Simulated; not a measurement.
Values are calculated unless marked as measured or tabulated.
Q: Ionisation of the hassium ion Hs3+, [Rn] 5f14 6d4 7s1, to Hs4+, [Rn] 5f14 6d4, under several functionals. Scalar-relativistic Kohn-Sham, spin-polarised, spherical densities, finite nucleus; open shells are filled with parallel spins first (spin-orbit coupling, left out, can overturn this in heavy ions); a radial shooting solver on a logarithmic mesh with Libxc functionals. The NIST Atomic Spectra Database gives 37.7 eV (semi-empirical). Rank these functionals by the error of their Delta-SCF ionisation energy: PBE; exchange-only PBE; Wu-Cohen GGA; LDA (Slater exchange, Perdew-Wang correlation); exchange-only B88; LDA (Slater exchange, VWN5 correlation); TASK exchange with Perdew-Wang LDA correlation; RPBE; LDA (Slater exchange, Perdew-Zunger correlation); revPBE; MS2 meta-GGA.

A: From best to worst: exchange-only PBE 38.476 eV (+0.776); exchange-only B88 38.505 eV (+0.805); RPBE 38.964 eV (+1.264); revPBE 38.980 eV (+1.280); MS2 meta-GGA 39.025 eV (+1.325); PBE 39.065 eV (+1.365); Wu-Cohen GGA 39.155 eV (+1.455); LDA (Slater exchange, Perdew-Zunger correlation) 39.327 eV (+1.627); LDA (Slater exchange, Perdew-Wang correlation) 39.350 eV (+1.650); LDA (Slater exchange, VWN5 correlation) 39.355 eV (+1.655); TASK exchange with Perdew-Wang LDA correlation 39.587 eV (+1.887). Open shells are spherical and high-spin; term and fine-structure splittings are not resolved. Spin-orbit splitting is averaged out at the scalar-relativistic level.

Time and hardware: 22 timed runs behind this needed 0.41 to 0.48 s of wall time each (median 0.46 s), on one thread (processor not recorded).
